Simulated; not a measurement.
C$_{2}$H$_{5}$Se, charge -1, singlet, geometry from GFN2-xTB (a state made from the parent by changing its charge) (a gas-phase anion, which may not be bound at this level); the program with PBE0/def2-SVP.

The program was given this input:
Input:
```yaml
crystal:
  periodic: [false, false, false]
  atoms:
    - {symbol: C, position_ang: [-2.04914420, -0.45445315, 0.14806888]}
    - {symbol: C, position_ang: [-0.64124593, -1.00220188, 0.21913453]}
    - {symbol: Se, position_ang: [0.71337818, 0.37887409, -0.09588612]}
    - {symbol: H, position_ang: [-2.23218711, -0.02019261, -0.83311408]}
    - {symbol: H, position_ang: [-2.77920323, -1.24914349, 0.32796763]}
    - {symbol: H, position_ang: [-2.18435615, 0.32680510, 0.89383038]}
    - {symbol: H, position_ang: [-0.48249987, -1.77457165, -0.53654602]}
    - {symbol: H, position_ang: [-0.43427087, -1.42468630, 1.20476971]}
basis:
  gaussian:
    orbitals: def2-SVP
hamiltonian:
  xc: pbe0
total_charge: -1
```

### Question
Predict the main parts of the log of this run.

### Answer

```
Functional definition: PBE0
858 factors; integrals over basis functions are off by at most 1.5e-3 eV
mean field evaluation 1: about -67484.6314 eV, gradient 2.0e1 eV
mean field evaluation 2: about -67484.9982 eV, gradient 1.7e1 eV
mean field evaluation 4: about -67485.7006 eV, gradient 7.7e-1 eV
mean field evaluation 8: about -67485.7905 eV, gradient 8.9e-2 eV
mean field evaluation 16: about -67485.7905 eV, gradient 1.9e-5 eV
mean field -67485.79051564 eV, -2480.0570579381 hartree, gradient 1.9e-5 eV, S^2 0.000000; 0 other end points of the search recorded, 0 dependent functions left out
reference -67485.79053462 eV, -2480.0570586357 hartree; 26, 26 occupied and 59, 59 virtual orbitals, 858 factors
Total energy: -67485.79053462 eV, -2480.0570586357 hartree
```
